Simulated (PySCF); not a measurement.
## Computed vibrations of [Dy(O2)]+

[Dy(O2)]+ (singlet in the valence; each metal's 4f electrons, 9 of them, lie in its core potential, out of spins and levels). PySCF 2.14.0, RKS PBE, Dy lcecp-1-SVP with ECP55, O def2-SVP; non-relativistic Hamiltonian with scalar-relativistic core potentials where named; density fitting; no spin-orbit coupling. Central differences of gradients.

```xyz
3

Dy    0.0000    0.0000   -0.2983
O     0.7512    0.0000    1.5285
O    -0.7512    0.0000    1.5285
```

Run from Python with OMP_NUM_THREADS=2. Where DIIS fails, smearing, a level shift and second-order steps follow.
It took 10 s on 2 threads of Arm Neoverse V2, on a shared host.

(1) What are the harmonic wavenumbers and infrared intensities?

(2) Is this a minimum?

An lcecp potential fixes the number of 4f electrons, so in runs with it no electron can move into or out of that shell.

Results:

(1) Modes are labelled in C2v; negative numbers are unstable modes, those under 60 cm⁻¹ near the noise; a finer grid moves soft modes by up to 10 cm⁻¹.
```json
{"cm⁻¹": "562", "km/mol": "24.0", "symmetry": "a1"}
{"cm⁻¹": "589", "km/mol": "9.2", "symmetry": "b2"}
{"cm⁻¹": "841", "km/mol": "35.8", "symmetry": "a1"}
```

(2) Yes. Ideal gas at 298.15 K and 1 bar: S = 287.4 J/(mol K), Cp = 44.8 J/(mol K), H − H(0 K) = 11.0 kJ/mol (rigid rotor, harmonic modes, spin degeneracy alone, that of the 4f electrons in the core included).
